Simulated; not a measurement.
Cl I, configuration [Ne] 3s2 3p5 (the NIST ground configuration). Method: non-relativistic Kohn-Sham, PBE, spin-polarised, spherical densities, point nucleus; open shells are filled with parallel spins first; computed with a radial shooting solver on a logarithmic mesh with Libxc functionals.

Normalised radial functions P(r) = r R(r), r in bohr:

```
   r/bohr * 2p down, o 3s up, + 3s down (the largest magnitude, 1.5, reaches the edge; | marks zero, & curves that meet)
 0.006938                             *&
  0.01002                             * &
  0.01448                             |*&
  0.02093                             |* &
     0.03                             | * &
  0.04334                             |   &
  0.06262                             |   &  *
  0.09048                             | &        *
   0.1307                            &|                *
   0.1889                        &    |                      *
   0.2729                     &       |                          *
   0.3911                       &     |                         *
   0.5651                             &                  *
   0.8165                             |        *&
     1.18                             |  *            &
    1.705                             *             &
    2.463                             *      &
    3.558                             * &
      5.1                             &
```

2p down: eigenvalue -191.43 eV, 0 radial nodes, <r> = 0.408 bohr, 90 % of the charge inside 0.676 bohr. 3s up: eigenvalue -20.972 eV, 2 radial nodes at r = 0.122, 0.558 bohr, <r> = 1.54 bohr, 90 % of the charge inside 2.34 bohr. 3s down: eigenvalue -20.004 eV, 2 radial nodes at r = 0.122, 0.557 bohr, <r> = 1.55 bohr, 90 % of the charge inside 2.35 bohr.

Cost: the calculation behind this needed 0.17 s (wall time) on one thread of Arm Neoverse N1. The host was shared with other jobs.
